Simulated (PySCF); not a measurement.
## Shieldings and the share of exact exchange

Molecule: `BB[AsH2]`, AsB2H5.

Geometry (Å), atoms numbered from 1 in this order:
```xyz
8

B    -1.223    0.386   -0.543
B    -0.162   -0.668    0.129
As    1.807   -0.258    0.092
H    -1.405    0.481   -1.737
H    -1.834    1.162    0.163
H    -0.431   -1.752    0.596
H     1.778    1.255    0.236
H     2.099   -0.553    1.553
```

GIAO shieldings (ppm, equivalent atoms averaged) in PySCF 2.14 on the PBE0-D3(BJ)/def2-SVP geometry, basis pcSseg-2, gas phase, non-relativistic:

```csv
functional,exact exchange (%),σ(B2),σ(B1),σ(As3)
BLYP,0,-28.9,-8.6,1679.3
BP86,0,-24.3,-6.5,1706.6
PBE,0,-26.6,-9.1,1718.7
B3LYP,20,-25.8,-4.9,1722.5
PBE0,25,-22.4,-3.5,1770.4
BHandHLYP,50,-19.5,2.2,1782.2
HF,100,-3.1,18.9,1875.1
```

**Question.** Fit each shielding as a line in the percentage of exact exchange.

**Answer.** σ(B2) = -27.8 + 0.23 x (rms 2.2 ppm); σ(B1) = -9.0 + 0.26 x (rms 1.5 ppm); σ(As3) = 1702.7 + 1.72 x (rms 15.5 ppm). The functionals also differ in their semilocal parts, which the line can't hold; Hartree–Fock has no correlation at all.

**Question.** What does the line predict for mPW1PW91 (25 %), and what does the run give?

**Answer.** σ(B2): -22.1 predicted, -21.7 computed; σ(B1): -2.5 predicted, -2.2 computed; σ(As3): 1745.7 predicted, 1760.5 computed ppm.

Time and hardware: 8 timed runs behind this (inputs of 8 atoms) took 13 to 29 s of wall time each (median 27 s), on one thread of Arm Neoverse V1 (where recorded). Of these: mPW1PW91/pcSseg-2 NMR shielding, 13 s; BP86/pcSseg-2 NMR shielding, 26 s; BHandHLYP/pcSseg-2 NMR shielding, 27 s; BLYP/pcSseg-2 NMR shielding, 29 s. The times give a sense of scale, and aren't a controlled comparison. Some hosts were shared, so the times are rough.
